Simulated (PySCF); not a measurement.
Electron correlation in Os²⁺ (osmium, charge +2)

[Xe] 4f14 5d5 6s1, high-spin 7S determinant (an excited configuration). Calculation: PySCF 2.14, in def2-TZVPPD with the def2 core potential (60 electrons) (6s5p3d2f1g, 59 functions); scalar relativity through the core potential. Frozen: 5s2 5p6; 6 electrons correlated.

```csv
level,correlation energy (mhartree)
CCSD,-79.62
(T),-1.17
CCSD(T),-80.79
```

Diagnostics: T1 = 0.0027, D1 = 0.0087, largest double amplitude 0.025.

**Question.** Is a single reference adequate?

**Answer.** Yes, within this model without spin-orbit coupling: T1 lies below 0.03 and no double amplitude reaches 0.07.
